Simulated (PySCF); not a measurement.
Distorted geometries of La(NC)3

La(NC)3 (singlet). PySCF 2.14.0, RKS r2SCAN, La def2-SVP with ECP46, N def2-SVP, C def2-SVP; non-relativistic Hamiltonian with scalar-relativistic core potentials where named; density fitting; no spin-orbit coupling. Relaxed geometry:

```xyz
7

La    0.0000    0.0000    0.0000
N     2.3549    0.0000    0.0000
C     3.5452    0.0000    0.0000
N    -1.1774    2.0394    0.0000
C    -1.7726    3.0703    0.0000
N    -1.1775   -2.0394    0.0000
C    -1.7726   -3.0702    0.0000
```

Question: Order these distorted geometries by energy above the relaxed one, lowest first.
A.
```xyz
7

La   -0.0834   -0.0391   -0.0145
N     2.2120    0.1188    0.0318
C     3.5685   -0.1044   -0.0736
N    -1.1294    2.1268    0.1081
C    -1.7346    3.0491   -0.0321
N    -1.1612   -2.1061    0.0001
C    -1.6718   -3.0450   -0.0199
```
B.
```xyz
7

La    0.0054   -0.0393   -0.0037
N     2.3832    0.0003    0.0008
C     3.5662    0.0275   -0.0131
N    -1.1967    2.0555    0.0161
C    -1.7721    3.0641    0.0280
N    -1.1916   -2.0291   -0.0171
C    -1.7945   -3.0790   -0.0110
```
C.
```xyz
7

La   -0.0610    0.0111   -0.0093
N     2.3168    0.0148    0.0386
C     3.5808    0.0857   -0.1114
N    -1.2220    2.0624   -0.0120
C    -1.7841    2.9964   -0.0162
N    -1.1000   -2.0910    0.1123
C    -1.7304   -3.0792   -0.0020
```

Answer: B (0.10 eV), C (0.99 eV), A (2.67 eV).

Question: Which forces (eV/Å) act in the one that lies 0.99 eV up?

Answer: 
```
La    0.75  -0.12   0.00
N     6.14   0.41  -0.81
C    -6.61  -0.38   0.80
N     7.34 -12.33   0.07
C    -7.47  12.44  -0.06
N     0.59   1.15   0.11
C    -0.72  -1.19  -0.11
```
Forces carry noise of the integration grid, about 0.01 to 0.03 eV/Å.

No frequency check is given that shows the relaxed geometry to be a minimum.

Time and hardware: 4 timed runs behind this (inputs of 7 atoms) took 5.5 to 22 s of wall time each, on 2 threads of Intel Xeon 6975P-C (Granite Rapids). The hosts were shared with other jobs, which can slow a run.
